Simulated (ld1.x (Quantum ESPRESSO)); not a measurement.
## K: ultrasoft pseudisation with PBEsol, scalar-relativistic reference atom.

ld1.x (Quantum ESPRESSO) 7.5 input, shortened:

```
&input
   title='K', zed=19., rel=1, dft='PBESOL', iswitch=3,
   config='[Ar] 3d-2 4s1 4p0'
 /
 &inputp
   pseudotype=3, tm=.true., lloc=-1, rcloc=2.40,
   nlcc=.false.
 /
6
3S  1  0   2.00   0.00  2.05  2.65  0.0
4S  2  0   1.00   0.00  2.05  2.65  0.0
3P  2  1   6.00   0.00  2.15  2.85  0.0
4P  3  1   0.00   0.00  2.15  2.85  0.0
3D  3  2  -2.00   0.15  1.95  2.70  0.0
3D  3  2  -2.00   0.60  1.95  2.70  0.0
 &test
   configts(1)='3s2 3p6 4s1 4p0'
 /
```

Q: Does this generation succeed?

A: No. ld1.x (Quantum ESPRESSO) 7.5 stopped with "chargeps: negative rho": the pseudo-density turned negative during the self-consistent test, most likely because a state had been found with a wrong node count and its wave set to zero before. Before that it printed "Warning: n=1, l=0 expected 0 nodes, found 1".

The run behind this lasted 0.65 s of wall time on one thread (processor not recorded).
